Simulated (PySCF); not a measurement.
Zero-point energy (kcal/mol) of eight boron compounds: PBE-D3(BJ) beside B3LYP-D3(BJ), computed with PySCF for isolated molecules in the bases named; differences from unrounded values. The eight are the first of their class met in an unordered collection, after screening for sound electronic states; none was chosen by its value. Each level has its own optimised geometry.

| molecule | basis | B3LYP-D3(BJ) | PBE-D3(BJ) | difference |
|---|---|---|---|---|
| C₄H₅BFN, SMILES N#C[C@@H]1B(F)CC1 | def2-SVP | 54.41 | 52.96 | -1.45 |
| C4H7BF2, SMILES CB(F)/C=C(/C)F | def2-SVP | 66.53 | 64.79 | -1.74 |
| C4H6BFO, SMILES O=C1CCCB1F | def2-SVP | 61.84 | 60.11 | -1.73 |
| As2BH5, SMILES [AsH2]B[AsH2] | def2-SVP | 27.48 | 26.73 | -0.75 |
| B(F)(vinyl)(NH2) (C2H5BFN), SMILES C=CB(N)F | def2-SVP | 47.84 | 46.59 | -1.25 |
| C₂H₇BFN, SMILES B(NC)(F)C | def2-SVP | 61.98 | 60.44 | -1.54 |
| B(H)(SMe)2 (C2H7BS2), SMILES CSBSC | def2-SVP | 56.77 | 55.29 | -1.49 |
| B(Me)2(vinyl) (C4H9B), SMILES C=CB(C)C | def2-SVP | 74.51 | 72.56 | -1.95 |

PBE-D3(BJ) lies below B3LYP-D3(BJ) in 8 and above it in 0 of the eight; the mean signed difference is -1.49 and the largest -1.95 kcal/mol.
